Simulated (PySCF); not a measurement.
Isomers of C3H8Si. Gas-phase values, no solvent. One relaxed conformer stands for each flexible species; it need not be the lowest. Strings in code marks are SMILES.

The numbers are results of PBE0-D3(BJ)/def2-TZVP run with PySCF, not measurements. All candidates: neutral, multiplicity 1. 

| Item | Value |
|---|---|
| HOMO | -8.31 eV |
| dipole moment | 0.98 D |
| HOMO–LUMO gap | 9.19 eV |

Say which member has these values.
A. `[SiH3]C1CC1`
B. `CC(C)=[SiH2]`
C. `C[C@@H]1C[SiH2]1`
D. `C=[Si](C)C`

A, `[SiH3]C1CC1`. The others give `C[C@@H]1C[SiH2]1`: -6.69 eV, 0.24 D, 7.01 eV; `CC(C)=[SiH2]`: -5.86 eV, 0.17 D, 4.90 eV; `C=[Si](C)C`: -5.91 eV, 2.08 D, 5.81 eV
